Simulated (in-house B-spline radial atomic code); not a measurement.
Inner levels of tennessine as electrons are removed. A shift is the extra binding of the orbital against the neutral atom ([Rn] 5f14 6d10 7s2 7p1/2(2) 7p3/2(3)). The density at the nucleus is averaged over the nuclear charge. Computed with a radial B-spline atomic code at the basis-set limit: Dirac-Hartree-Fock, jj configuration that fills j = l - 1/2 first, finite nuclei.

For ions that NIST doesn't list, the configuration is carried over from the isoelectronic series.

A number in brackets counts the electrons of a j subshell.

```tsv
ion	configuration	shift of 1s1/2 (eV)	shift of 4p3/2 (eV)	shift of 2p3/2 (eV)	radius of 1s1/2 (bohr)	radius of 4p3/2 (bohr)	radius of 2p3/2 (bohr)	Σ<r²> (bohr²)	change of density at nucleus (bohr⁻³)
Ts66+	[Kr] 4d10 4f5/2(5)	3684.04	3170.02	3643.21	0.0089866	0.2371	0.042361	1.5435	-180593
Ts67+	[Kr] 4d10 4f5/2(4)	3813.07	3271.23	3774.88	0.0089867	0.23617	0.042362	1.4817	-174698
Ts68+	[Kr] 4d10 4f5/2(3)	3943.55	3373.19	3908.03	0.0089867	0.23526	0.042363	1.4213	-168681
Ts69+	[Kr] 4d10 4f5/2(2)	4075.45	3475.91	4042.65	0.0089867	0.23434	0.042364	1.3623	-162539
Ts70+	[Kr] 4d10 4f5/2(1)	4208.8	3579.39	4178.75	0.0089868	0.23343	0.042365	1.3045	-156275
Ts71+	[Kr] 4d10	4343.58	3683.62	4316.33	0.0089868	0.23252	0.042366	1.2481	-149886
Ts72+	[Kr] 4d3/2(4) 4d5/2(5)	4485.04	3778.23	4454.39	0.0089868	0.23181	0.042359	1.1807	-141855
Ts73+	[Kr] 4d3/2(4) 4d5/2(4)	4627.72	3873.39	4593.56	0.0089868	0.2311	0.042352	1.1143	-133713
Ts74+	[Kr] 4d3/2(4) 4d5/2(3)	4771.6	3969.1	4733.87	0.0089869	0.23039	0.042344	1.0489	-125461
Ts75+	[Kr] 4d3/2(4) 4d5/2(2)	4916.7	4065.36	4875.29	0.0089869	0.22969	0.042337	0.98448	-117100
Ts76+	[Kr] 4d3/2(4) 4d5/2(1)	5063.02	4162.16	5017.83	0.0089869	0.22899	0.042329	0.92109	-108627
Ts77+	[Kr] 4d3/2(4)	5210.54	4259.52	5161.5	0.0089869	0.22829	0.042322	0.85866	-100046
Ts78+	[Kr] 4d3/2(3)	5368.03	4363.34	5314.82	0.008987	0.22751	0.042312	0.80099	-90118
Ts79+	[Kr] 4d3/2(2)	5526.85	4467.75	5469.37	0.008987	0.22674	0.042303	0.7442	-80064.9
```

Run times: 15 timed runs behind this took 0.35 to 2.6 s of wall time each (median 0.58 s), on one thread (processor not recorded).
